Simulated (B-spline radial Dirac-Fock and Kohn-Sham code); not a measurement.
Model: Dirac-Fock orbitals of the configuration average with a finite nucleus. Program: a radial B-spline solver.

Q: This computed X-ray form factor belongs to an atom or ion in its tabulated ground configuration. Which?

```
sin θ/λ (Å⁻¹)      f₀
         0.07  49.116
         0.14  46.717
         0.24  41.874
         0.39  34.514
          0.5  30.014
         0.82  21.095
         1.05  17.596
         1.73  11.211
         3.65   4.561
```

A: Ba⁶⁺, with 50 electrons in [Kr] 4d10 5s2 5p2. f₀ tends to the number of electrons as s goes to zero, which the first rows give only roughly, and the rate of fall reflects the nuclear charge, 56.

Q: This computed X-ray form factor belongs to an atom or ion in its tabulated ground configuration. Which?

| sin θ/λ (Å⁻¹) | f₀ |
| --- | --- |
| 0.05 | 15.997 |
| 0.1 | 15.990 |
| 0.15 | 15.977 |
| 0.25 | 15.936 |
| 0.9 | 15.199 |
| 1 | 15.021 |
| 1.1 | 14.829 |
| 4 | 8.029 |
| 5 | 6.676 |

A: Bk⁸¹⁺, with 16 electrons in [Ne] 3s2 3p4. f₀ tends to the number of electrons as s goes to zero, which the first rows give only roughly, and the rate of fall reflects the nuclear charge, 97.

Q: This computed X-ray form factor belongs to an atom or ion in its tabulated ground configuration. Which?

```tsv
sin θ/λ (Å⁻¹)	f₀
0.06	21.984
0.07	21.978
0.09	21.964
0.14	21.912
0.18	21.855
0.35	21.459
0.44	21.154
0.87	18.947
2.65	8.249
```

A: Tm⁴⁷⁺, with 22 electrons in [Ar] 3d4. f₀ tends to the number of electrons as s goes to zero, which the first rows give only roughly, and the rate of fall reflects the nuclear charge, 69.

Q: This computed X-ray form factor belongs to an atom or ion in its tabulated ground configuration. Which?

| sin θ/λ (Å⁻¹) | f₀ |
| --- | --- |
| 0.07 | 77.998 |
| 0.11 | 76.587 |
| 0.24 | 69.075 |
| 0.29 | 65.578 |
| 0.36 | 60.648 |
| 0.53 | 50.073 |
| 0.8 | 38.490 |
| 0.98 | 32.977 |
| 1.19 | 27.681 |

A: Rn⁷⁺, with 79 electrons in [Xe] 4f14 5d10 6s1. f₀ tends to the number of electrons as s goes to zero, which the first rows give only roughly, and the rate of fall reflects the nuclear charge, 86.

Q: This computed X-ray form factor belongs to an atom or ion in its tabulated ground configuration. Which?

```
sin θ/λ (Å⁻¹)      f₀
          0.2  74.906
          0.3  71.365
         0.35  69.241
          0.4  66.949
          0.6  57.093
          0.9  44.097
          1.2  35.242
          1.4  30.932
          2.5  16.595
```

A: Lr²⁵⁺, with 78 electrons in [Xe] 4f14 5d10. f₀ tends to the number of electrons as s goes to zero, which the first rows give only roughly, and the rate of fall reflects the nuclear charge, 103.
